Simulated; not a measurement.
Species: Ir. Configuration: [Kr] 4d10 4f14 5s2 5p5.75 5d7 6s2 7s0.25 (fractional occupations, a model configuration). Calculated with a radial shooting solver on a logarithmic mesh with Libxc functionals: scalar-relativistic Kohn-Sham, PBE, spin-unpolarised, spherical densities, point nucleus.

Local quantities along the radius. ELF = 1/(1 + alpha^2) is the electron localisation function; alpha = (tau - tau_W)/tau_unif compares the Pauli kinetic energy density with that of the uniform gas; 4 pi r^2 rho is in e/bohr. tau is taken from the large components.

r (bohr)	ELF	alpha	4 pi r^2 rho
0.00218	0.999	0.03049	27.96
0.0026	0.999	0.03399	35.03
0.003076	0.999	0.03847	42.94
0.003668	0.998	0.04488	52.38
0.004373	0.997	0.05386	62.79
0.005173	0.996	0.06610	73.22
0.006169	0.993	0.08497	84.00
0.007298	0.988	0.1123	93.30
0.008702	0.976	0.1573	100.9
0.01038	0.949	0.2314	105.4
0.01227	0.892	0.3483	106.1
0.01464	0.768	0.5493	103.4
0.01731	0.587	0.8386	98.83
0.02065	0.411	1.198	94.76
0.02462	0.333	1.415	94.84
0.02912	0.367	1.313	101.3
0.03473	0.500	0.9995	114.7
0.04108	0.648	0.7375	130.0
0.04899	0.735	0.6012	141.6
0.05841	0.724	0.6179	142.0
0.0691	0.607	0.8054	131.3
0.0824	0.419	1.177	116.7
0.09747	0.346	1.374	110.9
0.1162	0.457	1.090	118.6
0.1386	0.645	0.7424	130.6
0.1639	0.720	0.6233	129.4
0.1955	0.624	0.7755	108.0
0.2331	0.362	1.329	81.10
0.2758	0.281	1.598	70.38
0.3288	0.490	1.020	77.34
0.389	0.683	0.6808	84.17
0.4638	0.705	0.6462	75.75
0.5531	0.581	0.8489	54.87
0.6543	0.395	1.237	36.13
0.7802	0.333	1.416	24.90
0.9229	0.453	1.098	19.94
1.101	0.585	0.8421	16.07
1.312	0.571	0.8674	11.79
1.552	0.465	1.073	8.031
1.851	0.368	1.311	5.162
2.19	0.343	1.383	3.375
2.611	0.366	1.315	2.109
3.114	0.385	1.264	1.208
3.683	0.348	1.369	0.6204
4.392	0.197	2.021	0.2613
5.195	0.031	5.628	0.1003
6.195	0.003	19.02	0.04029
7.387	0.005	13.68	0.02749
8.739	0.153	2.353	0.02863
10.42	0.941	0.2510	0.02788
12.33	0.999	0.03018	0.02084
14.7	1.000	0.003014	0.01171
17.53	1.000	0.0002486	0.004906
20.73	1.000	0.00001850	0.001537
24.72	1.000	9.121e-07	0.0003048

On this mesh the ELF has minima near r = 0.025, 0.097, 0.28, 0.78, 2.2, 6.2 bohr, which separate the shells, and maxima near 0.049 (0.73), 0.16 (0.72), 0.46 (0.71), 1.1 (0.59), 3.1 (0.38).

Self-consistent cycle (total energy in hartree, residual of the potential): 1: -17820.93461, 8e+00; 2: -17826.33263, 4e+00; 3: -17827.07467, 9e-01; 4: -17827.01856, 4e-01; 5: -17827.03841, 3e-02; 6: -17827.04151, 2e-02; 7: -17827.04168, 8e-03; 8: -17827.04169, 1e-03; 9: -17827.04169, 3e-04; 10: -17827.04169, 4e-05; 11: -17827.04169, 3e-05; 12: -17827.04169, 1e-05; 13: -17827.04169, 3e-07; 14: -17827.04169, 2e-07; 15: -17827.04169, 3e-08; 16: -17827.04169, 5e-09.

Run time: the calculation behind this needed 0.26 s (wall time) on one thread of Arm Neoverse N1. The host was shared with other jobs.
